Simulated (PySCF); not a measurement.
Here is a job for PySCF.
```python
from pyscf import gto, scf, dft

mol = gto.Mole()
mol.atom = '''
    Cl   -0.00000000   -0.00000000   -1.31702698
    Ge    0.00000000    0.00000000    0.69967058
'''
mol.basis = 'def2-tzvpd'
mol.charge = 1
mol.verbose = 5
mol.build()

mf = dft.RKS(mol)
mf.xc = 'tpss'
mf = mf.density_fit(auxbasis='def2-universal-jkfit')
mf.kernel()
```

Q: What does this run give for the Mulliken (on the basis functions themselves) charges in atom order, total energy, HOMO energy, number of basis functions?

A: 
```json
{
 "Mulliken (on the basis functions themselves) charges in atom order": "Cl1 0.02, Ge2 0.98",
 "total_energy": "-2536.9396 Eh",
 "HOMO energy": "-15.03 eV",
 "number_of_basis_functions": "100"
}
```
